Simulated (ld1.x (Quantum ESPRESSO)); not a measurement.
Np (Z = 93) PAW: all-electron and pseudo phase curves

```
Element                 : Np
Generator               : ld1.x (Quantum ESPRESSO) 7.5
Type                    : PAW
Functional              : PBEsol
Relativity              : scalar-relativistic
Frozen core             : [Xe] 4f14 5d10
Valence charge          : 15
Reference configuration : 5f4 6s2 6p6 6d1 7s2 7p0
Partial waves           : 6s (bound): rcut 1.80, rcutus 2.05 bohr; 7s (bound): rcut 1.80, rcutus 2.05 bohr; 6p (bound): rcut 2.90, rcutus 3.65 bohr; 7p (bound, empty): rcut 2.90, rcutus 3.65 bohr; 6d (bound): rcut 2.65, rcutus 3.55 bohr; 6d channel at 1.9 Ry: rcut 2.65, rcutus 3.55 bohr; 5f (bound): rcut 1.80, rcutus 2.05 bohr; 5f channel at 0.45 Ry: rcut 1.80, rcutus 2.05 bohr
Local potential         : all-electron potential smoothed inside 1.80 bohr (lloc = -1)
Core correction         : Bessel-smoothed model core inside 2.10 bohr
Augmentation charge     : BESSEL, radius 1.95 bohr
```

The phase is arctan(r·u′/u) with u = r·R(r), unwrapped; energies in Ry, scanned from -6 to 5 Ry. A pole is an energy at which the radial function vanishes at the test radius. The pseudo phase is shifted by a multiple of π to meet the all-electron one at the reference energy, and phase errors are pseudo minus all-electron; the curves can meet again beyond the range given. Levels narrower than the energy grid can be missing from the lists of poles. n/a: not evaluated, since a narrow level or a reset projector energy made the automatic matching unsafe.

Task: For each channel, where are the poles, and over which energies does the pseudopotential scatter like the atom?

Result:

```json
{"channel": "s", "radius (bohr)": "3.95", "reference energy (Ry)": "-0.32", "poles, all-electron": "0.53, 4.66", "poles, pseudo": "0.52, 1.44, 4.79", "unbroken range about the reference energy with phases within 0.05 rad": "n/a", "phase error 1 Ry above the reference energy (rad)": "n/a"}
{"channel": "p", "radius (bohr)": "3.95", "reference energy (Ry)": "-0.08", "poles, all-electron": "-1.74, 1.54", "poles, pseudo": "-1.74, -0.71, 0.77", "unbroken range about the reference energy with phases within 0.05 rad": "-0.4 to 0.0", "phase error 1 Ry above the reference energy (rad)": "-0.219"}
{"channel": "d", "radius (bohr)": "3.95", "reference energy (Ry)": "-0.17", "poles, all-electron": "0.15, 3.20", "poles, pseudo": "0.15, 3.08", "unbroken range about the reference energy with phases within 0.05 rad": "below 3.6", "phase error 1 Ry above the reference energy (rad)": "-0.005"}
{"channel": "f", "radius (bohr)": "3.95", "reference energy (Ry)": "-0.32", "poles, all-electron": "-0.29, 2.09", "poles, pseudo": "-0.29, 2.09", "unbroken range about the reference energy with phases within 0.05 rad": "the whole range", "phase error 1 Ry above the reference energy (rad)": "+0.000"}
```

The ghost test of this file was not conclusive. Its overlap operator is not positive definite in a basis up to 400 Ry (lowest eigenvalue p -0.62), so the file is unfit for use: the generalised eigenproblem breaks down once the basis is large enough, and its test numbers describe a broken file.

Phases in the s channel:

```csv
E (Ry),all-electron,pseudo
-6.00,1.462,1.462
-5.74,1.459,1.459
-5.48,1.456,1.456
-5.22,1.453,1.453
-4.96,1.450,1.450
-4.70,1.446,1.446
-4.44,1.441,1.441
-4.18,1.436,1.436
-3.92,1.430,1.430
-3.66,-1.682,-1.681
-3.40,-1.719,-1.719
-3.14,-1.728,-1.728
-2.88,-1.737,-1.737
-2.62,-1.748,-1.748
-2.36,-1.761,-1.761
-2.10,-1.778,-1.778
-1.84,-1.799,-1.799
-1.58,-1.828,-1.828
-1.32,-1.872,-1.872
-1.06,-1.945,-1.945
-0.80,-2.098,-2.098
-0.54,-2.572,-2.572
-0.28,-3.884,-3.884
-0.02,-4.442,-4.442
0.24,-4.617,-4.618
0.50,-4.705,-4.706
0.76,-4.765,-4.768
1.02,-4.816,-4.825
1.28,-4.870,-4.923
1.54,-4.941,-7.997
1.80,-5.056,-8.125
2.06,-5.311,-8.313
2.32,-6.114,-8.840
2.58,-7.158,-10.032
2.84,-7.504,-10.564
3.10,-7.639,-10.743
3.36,-7.711,-10.830
3.62,-7.757,-10.883
3.88,-7.789,-10.919
4.14,-7.814,-10.946
4.40,-7.835,-10.968
4.66,-7.854,-10.987
4.92,-7.871,-11.004
```

Time and hardware: the calculation behind this took 3.9 s of wall time on one thread (processor not recorded).
